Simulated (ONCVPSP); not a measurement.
# Pd (Z = 46) ONCV: all-electron and pseudo phase curves

```
Element                 : palladium (Pd)
Generator               : ONCVPSP 4.0.1
Type                    : optimised norm-conserving Vanderbilt (ONCV)
Functional              : PBEsol
Relativity              : fully relativistic
Frozen core             : [Ar] 3d10
Valence charge          : 18
Reference configuration : 4s2 4p6 4d10
Partial waves           : 4s: rc 1.65 bohr, ncon 4, nbas 7, qcut 8.4 1/bohr, 1 projector; 4p: rc 1.35 bohr, ncon 4, nbas 7, qcut 10.5 1/bohr, 2 projectors, debl 2.5 Ha; 4d: rc 1.80 bohr, ncon 4, nbas 8, qcut 7.6 1/bohr, 2 projectors, debl 1.6 Ha
Local potential         : polynomial inside 1.30 bohr (lpopt 3, dvloc0 -1 Ha)
Core correction         : Teter function, fcfact 2, rcfact 1.6
```

Open shells are filled in proportion to 2j + 1.

The phase is arctan(r·R′/R) of the radial function R(r), unwrapped; energies in Ha, scanned from -5 to 5 Ha. A pole is an energy at which the radial function vanishes at the test radius. The pseudo phase is shifted by a multiple of π to meet the all-electron one at the reference energy, and phase errors are pseudo minus all-electron; the curves can meet again beyond the range given. Levels narrower than the energy grid can be missing from the lists of poles.

```csv
channel,radius (bohr),reference energy (Ha),"poles, all-electron","poles, pseudo",unbroken range about the reference energy with phases within 0.05 rad,phase error 1 Ha above the reference energy (rad)
s,1.68,-3.13,-2.84,"-2.84, 2.99",below -0.8,-0.006
p3/2,1.37,-1.83,-0.25,-0.25,the whole range,-0.000
p1/2,1.37,-1.99,-0.56,-0.56,the whole range,+0.000
d5/2,1.82,-0.14,0.58,0.58,the whole range,-0.000
d3/2,1.82,-0.16,0.55,0.55,the whole range,-0.000
```

Phases in the s channel:

```json
{"E (Ha)": "-4.96", "all-electron": "1.242", "pseudo": "1.240"}
{"E (Ha)": "-4.48", "all-electron": "1.171", "pseudo": "1.169"}
{"E (Ha)": "-4.00", "all-electron": "0.999", "pseudo": "0.994"}
{"E (Ha)": "-3.52", "all-electron": "-0.043", "pseudo": "-0.057"}
{"E (Ha)": "-3.04", "all-electron": "-1.447", "pseudo": "-1.447"}
{"E (Ha)": "-2.56", "all-electron": "-1.669", "pseudo": "-1.672"}
{"E (Ha)": "-2.08", "all-electron": "-1.768", "pseudo": "-1.775"}
{"E (Ha)": "-1.60", "all-electron": "-1.845", "pseudo": "-1.859"}
{"E (Ha)": "-1.12", "all-electron": "-1.927", "pseudo": "-1.956"}
{"E (Ha)": "-0.64", "all-electron": "-2.035", "pseudo": "-2.101"}
{"E (Ha)": "-0.16", "all-electron": "-2.202", "pseudo": "-2.372"}
{"E (Ha)": "0.32", "all-electron": "-2.501", "pseudo": "-2.971"}
{"E (Ha)": "0.80", "all-electron": "-3.048", "pseudo": "-3.797"}
{"E (Ha)": "1.28", "all-electron": "-3.691", "pseudo": "-4.249"}
{"E (Ha)": "1.76", "all-electron": "-4.094", "pseudo": "-4.460"}
{"E (Ha)": "2.24", "all-electron": "-4.306", "pseudo": "-4.582"}
{"E (Ha)": "2.72", "all-electron": "-4.428", "pseudo": "-4.669"}
{"E (Ha)": "3.20", "all-electron": "-4.508", "pseudo": "-4.745"}
{"E (Ha)": "3.68", "all-electron": "-4.563", "pseudo": "-4.829"}
{"E (Ha)": "4.16", "all-electron": "-4.605", "pseudo": "-4.950"}
{"E (Ha)": "4.64", "all-electron": "-4.639", "pseudo": "-5.204"}
```

The ONCVPSP run behind this took 3.7 s of wall time on one thread (processor not recorded).
